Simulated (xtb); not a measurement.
xtb input (GFN2-xTB):

```bash
xtb mol.xyz --gfn 2 --ohess tight --chrg -1 --uhf 0
```
mol.xyz:
```
8

O      0.20942855    -0.98962641     1.57038725
Si     0.06030511    -0.45740871     0.10365157
O      1.45845568    -0.54874864    -0.81057929
O     -1.03882670    -0.99270987    -0.95177912
S     -0.45132748     1.68145773     0.19838599
H      2.25229589    -0.64774540    -0.28176472
H     -0.64083690    -1.69250532    -1.50605101
H     -0.51954960     1.89912555    -1.11203449
```

Output:

```
           -------------------------------------------------
          |                Calculation Setup                |
           -------------------------------------------------

           -------------------------------------------------
          |                 G F N 2 - x T B                 |
           -------------------------------------------------

        Reference                      10.1021/acs.jctc.8b01176
      * Hamiltonian:
        H0-scaling (s, p, d)           1.850000    2.230000    2.230000
        zeta-weighting                 0.500000
      * Dispersion:
        s8                             2.700000
        a1                             0.520000
        a2                             5.000000
        s9                             5.000000
      * Repulsion:
        kExp                           1.500000    1.000000
        rExp                           1.000000
      * Coulomb:
        alpha                          2.000000
        third order                    shell-resolved
        anisotropic                    true
        a3                             3.000000
        a5                             4.000000
        cn-shift                       1.200000
        cn-exp                         4.000000
        max-rad                        5.000000

          ...................................................
          :                      SETUP                      :
          :.................................................:
          :  # basis functions                  35          :
          :  # atomic orbitals                  33          :
          :  # shells                           15          :
          :  # electrons                        32          :
          :  max. iterations                   250          :
          :  Hamiltonian                  GFN2-xTB          :
          :  restarted?                      false          :
          :  GBSA solvation                  false          :
          :  PC potential                    false          :
          :  electronic temp.          300.0000000     K    :
          :  accuracy                    1.0000000          :
          :  -> integral cutoff          0.2500000E+02      :
          :  -> integral neglect         0.1000000E-07      :
          :  -> SCF convergence          0.1000000E-05 Eh   :
          :  -> wf. convergence          0.1000000E-03 e    :
          :  Broyden damping             0.4000000          :
          :  net charge                         -1          :
          :  unpaired electrons                  0          :
          ...................................................

 iter      E             dE          RMSdq      gap      omega  full diag
   1    -19.1134596 -0.191135E+02  0.975E+00    6.30       0.0  T
   2    -19.1717943 -0.583348E-01  0.704E+00    5.81       1.0  T
   3    -19.1702449  0.154941E-02  0.341E+00    5.64       1.0  T
   4    -19.1632105  0.703438E-02  0.207E+00    5.35       1.0  T
   5    -19.1817678 -0.185573E-01  0.560E-01    5.50       1.0  T
   6    -19.1828486 -0.108075E-02  0.210E-01    5.47       1.0  T
[...]

     #   Z          #   Z                                           value/Å
     1   8 O        2  14 Si                                      1.5280306
     2  14 Si       3   8 O                                       1.6726472 (max)
     2  14 Si       4   8 O                                       1.6497507
     3   8 O        6   1 H                                       0.9507528 (min)
Molecule has no symmetry elements
It seems to be the C1 point group
     4   8 O        7   1 H                                       0.9536160
     5  16 S        8   1 H                                       1.3176761

 * 3 distinct bonds (by element types)

   Z      Z             #   av. dist./Å        max./Å        min./Å
   1 H    8 O           2     0.9521844     0.9536160     0.9507528
   8 O   14 Si          3     1.6168095     1.6726472     1.5280306
   1 H   16 S           1     1.3176761     1.3176761     1.3176761

           -------------------------------------------------
          |               Frequency Printout                |
           -------------------------------------------------
 projected vibrational frequencies (cm⁻¹)
eigval :       -0.00    -0.00    -0.00    -0.00     0.00     0.00
eigval :      105.46   154.19   182.31   251.51   260.43   291.44
eigval :      306.59   311.27   422.10   648.53   732.91   801.55
eigval :      906.45   918.81  1304.20  2527.89  3688.08  3739.75
 reduced masses (amu)
   1: 26.83   2: 19.50   3: 23.73   4: 23.32   5: 20.04   6: 17.61   7:  2.56   8: 13.18
   9: 15.07  10:  7.71  11: 12.46  12: 21.57  13: 14.38  14: 17.25  15: 24.35  16:  2.90
  17: 18.05  18: 18.78  19:  3.87  20:  3.77  21: 20.87  22:  1.95  23:  1.88  24:  1.88
 IR intensities (km·mol⁻¹)
   1:  5.82   2:  2.56   3:  9.23   4:  5.29   5:  6.15   6:  1.80   7: 30.47   8:  6.80
   9: 36.93  10: 45.33  11: 23.16  12: 26.49  13: 26.21  14: 66.59  15:400.11  16: 31.85
  17:186.62  18:220.28  19:257.96  20:118.21  21:318.24  22:171.52  23:  1.54  24:  1.98
 Raman intensities (Ä⁴*amu⁻¹)
   1:  0.00   2:  0.00   3:  0.00   4:  0.00   5:  0.00   6:  0.00   7:  0.00   8:  0.00
   9:  0.00  10:  0.00  11:  0.00  12:  0.00  13:  0.00  14:  0.00  15:  0.00  16:  0.00
  17:  0.00  18:  0.00  19:  0.00  20:  0.00  21:  0.00  22:  0.00  23:  0.00  24:  0.00
 output can be read by thermo (or use thermo option).
 writing <g98.out> molden fake output.
 recommended (thermochemical) frequency scaling factor: 1.0
           -------------------------------------------------
          |             Thermodynamic Functions             |
           -------------------------------------------------

c1  symmetry found (for desy threshold:  0.10E+00) used in thermo

          ...................................................
          :                      SETUP                      :
          :.................................................:
          :  # frequencies                          18      :
          :  # imaginary freq.                       0      :
          :  linear?                             false      :
          :  only rotor calc.                    false      :
          :  symmetry                               c1      :
          :  rotational number                       1      :
          :  scaling factor                  1.0000000      :
          :  rotor cutoff                   50.0000000 cm⁻¹ :
          :  imag. cutoff                  -20.0000000 cm⁻¹ :
          :.................................................:

    mode    ω/cm⁻¹     T·S(HO)/kcal·mol⁻¹    T·S(FR)/kcal·mol⁻¹   T·S(vib)
   ------------------------------------------------------------------------
       1    105.46    -0.99906 ( 95.19%)    -0.83521 (  4.81%)    -0.99117
       2    154.19    -0.78111 ( 98.91%)    -0.72276 (  1.09%)    -0.78047
       3    182.31    -0.68712 ( 99.44%)    -0.67316 (  0.56%)    -0.68704
       4    251.51    -0.51281 ( 99.84%)    -0.57788 (  0.16%)    -0.51291
       5    260.43    -0.49459 ( 99.86%)    -0.56755 (  0.14%)    -0.49469
       6    291.44    -0.43696 ( 99.91%)    -0.53423 (  0.09%)    -0.43704
   ------------------------------------------------------------------------

   temp. (K)  partition function   enthalpy   heat capacity  entropy
                                   cal/mol     cal/K/mol   cal/K/mol   J/K/mol
 298.15  VIB   46.5                 3056.402     19.034     17.855
         ROT  0.185E+06              888.752      2.981     27.084
         INT  0.861E+07             3945.155     22.015     44.939
Note: The following floating-point exceptions are signalling: IEEE_UNDERFLOW_FLAG IEEE_DENORMAL
normal termination of xtb
         TR   0.113E+28             1481.254      4.968     40.016
         TOT                        5426.4085    26.9828    84.9550   355.4516

       T/K    H(0)-H(T)+PV         H(T)/Eh          T*S/Eh         G(T)/Eh
   ------------------------------------------------------------------------
    298.15    0.864753E-02    0.486373E-01    0.403649E-01    0.827244E-02
   ------------------------------------------------------------------------

         :::::::::::::::::::::::::::::::::::::::::::::::::::::
         ::                  THERMODYNAMIC                  ::
         :::::::::::::::::::::::::::::::::::::::::::::::::::::
         :: total free energy         -19.092348030412 Eh   ::
         ::.................................................::
         :: total energy              -19.100620473272 Eh   ::
         :: zero point energy           0.039989762022 Eh   ::
         :: G(RRHO) w/o ZPVE           -0.031717319162 Eh   ::
         :: G(RRHO) contrib.            0.008272442860 Eh   ::
         :::::::::::::::::::::::::::::::::::::::::::::::::::::

optimized geometry written to: xtbopt.xyz

           -------------------------------------------------
          | TOTAL ENERGY              -19.100620473272 Eh   |
          | TOTAL ENTHALPY            -19.051983178928 Eh   |
          | TOTAL FREE ENERGY         -19.092348030412 Eh   |
          | GRADIENT NORM               0.000467200197 Eh/α |
          | HOMO-LUMO GAP               5.375624143206 eV   |
           -------------------------------------------------

------------------------------------------------------------------------
------------------------------------------------------------------------
 total:
 SCF:
 ANC optimizer:
 analytical hessian:
```

It need not be the lowest isomer of its formula. Whether it binds its extra electron was not tested at this geometry.
